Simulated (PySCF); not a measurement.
Input for PySCF:
```python
from pyscf import gto, scf, dft

mol = gto.M(
    atom='''
C    -0.000000   -0.000000   -0.171477
H     0.000000    0.000000    1.028862
''',
    basis='def2-svp',
    charge=1,
    spin=0,
    verbose=4,
)

mf = dft.RKS(mol)
mf.xc = 'camb3lyp'
mf.kernel()
```

**Question.** What nuclear repulsion energy does PySCF with CAMB3LYP/def2-SVP give?

**Answer.** 2.6451 Eh

**Question.** What is the computed number of basis functions (CAMB3LYP/def2-SVP)?

**Answer.** 19

**Question.** What HOMO energy does CAMB3LYP/def2-SVP give?

**Answer.** -21.21 eV

**Question.** Estimate the Mulliken (on the basis functions themselves) charges in atom order that CAMB3LYP/def2-SVP returns for this input.

**Answer.** C1 0.73, H2 0.27
